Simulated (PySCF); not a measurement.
# Electron correlation in At (astatine, neutral)

Starting occupation: [Xe] 4f14 5d10 6s2 6p5, 6p1/2 with m_j = +1/2, 6p3/2 with m_j = -3/2, -1/2, +1/2, +3/2. Calculation: PySCF 2.14, in x2c-SVPall-2c (7s11p7d2f, 89 functions); X2C-1e with screened-nucleus spin-orbit coupling, Gaussian nucleus. Frozen: [Kr] 4d10 4f14; 25 electrons correlated; the 22 highest virtual spinors left out.

MP2 pair energies summed by pair of shells (mhartree):

```tsv
pair	energy	share (%)
5d3/2-5d5/2	-96.09	22.5
5d5/2-5d5/2	-70.77	16.6
6p3/2-6p3/2	-33.00	7.7
5d3/2-5d3/2	-32.17	7.5
5d5/2-6p3/2	-25.90	6.1
5d5/2-6s1/2	-23.94	5.6
5d3/2-6p3/2	-17.14	4.0
5d3/2-6s1/2	-16.16	3.8
6p3/2-6s1/2	-14.58	3.4
6p1/2-6p3/2	-13.88	3.3
5d5/2-5p3/2	-10.96	2.6
5p3/2-5p3/2	-9.35	2.2
5p1/2-5p3/2	-7.99	1.9
5d3/2-5p3/2	-7.03	1.6
5d5/2-6p1/2	-6.23	1.5
5d5/2-5p1/2	-4.76	1.1
5d3/2-6p1/2	-4.49	1.1
6p1/2-6s1/2	-4.46	1.0
5d5/2-5s1/2	-4.43	1.0
6s1/2-6s1/2	-3.45	0.8
5d3/2-5p1/2	-3.13	0.7
5d3/2-5s1/2	-2.83	0.7
5p3/2-6p3/2	-2.31	0.5
5p3/2-6s1/2	-2.18	0.5
5p1/2-5p1/2	-2.05	0.5
5p3/2-5s1/2	-1.74	0.4
5p1/2-6p3/2	-1.14	0.3
5s1/2-5s1/2	-1.10	0.3
5p3/2-6p1/2	-1.04	0.2
5p1/2-5s1/2	-0.84	0.2
```

Total MP2 correlation energy: -426.84 mhartree.

This basis was not built for core-valence correlation, so the inner-shell part is incomplete.
